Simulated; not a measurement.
Reactions of BFH$_{6}$OSi$_{2}$, SMILES `OB(F)[SiH2][SiH3]`.

Gas-phase electronic energies from the program, PBE0-D4/def2-TZVP geometries. CCSD(T)/CBS adds triple-zeta CCSD(T) − MP2 to the extrapolated MP2 energy (def2 sets, frozen cores). This one scheme is used for every species. Elements past krypton have def2 core potentials. For In outer-core shells are correlated without core-valence functions, which leaves a few kJ/mol of doubt a bond. Each species was taken in one conformer, which may not be the lowest.

Problem. Order these by ΔE at CCSD(T)/CBS, lowest first. (Estimate.)
A. `OB(F)[SiH2][SiH3]` + H₂O → `OB(O)F` + disilane
B. `OB(F)[SiH2][SiH3]` + `[InH3]` → `O[B](F)[InH2]` + disilane
C. `OB(F)[SiH2][SiH3]` + `OB(Cl)Cl` → `[SiH3]OB(Cl)Cl` + `OB(F)[SiH3]`
D. `OB(F)[SiH2][SiH3]` + CH₃SH → `[SiH3][SiH2]CS` + `OBF`
E. `OB(F)[SiH2][SiH3]` + `[CH3][Al]([OH])[SiH3]` → `[CH3][Al]([SiH3])[O][SiH3]` + `OB(F)[SiH3]`
F. `OB(F)[SiH2][SiH3]` + `N=C(O)F` → `O/C(F)=N/[SiH3]` + `OB(F)[SiH3]`
G. `OB(F)[SiH2][SiH3]` + `C=CF` → `C=C(F)B(O)F` + disilane

Solution. A (-1.44 eV), E (-1.03 eV), C (-0.82 eV), F (-0.41 eV), G (-0.33 eV), D (-0.14 eV), B (-0.01 eV).

Largest T1 diagnostic: 0.014, for `O[B](F)[InH2]`.

Wall times of runs on species here (3 to 14 atoms): PBE0-D4/def2-TZVP relaxation (18 runs), 0.8 s to 3.7 min each; PBE0-D4/def2-TZVP vibrational analysis (15 runs), 0.8 s to 2.7 min each. They ran on 2 to 4 threads of various AMD EPYC, Arm Neoverse and Intel Xeon processors (where recorded). Some hosts were shared with other jobs. The program was a development build.
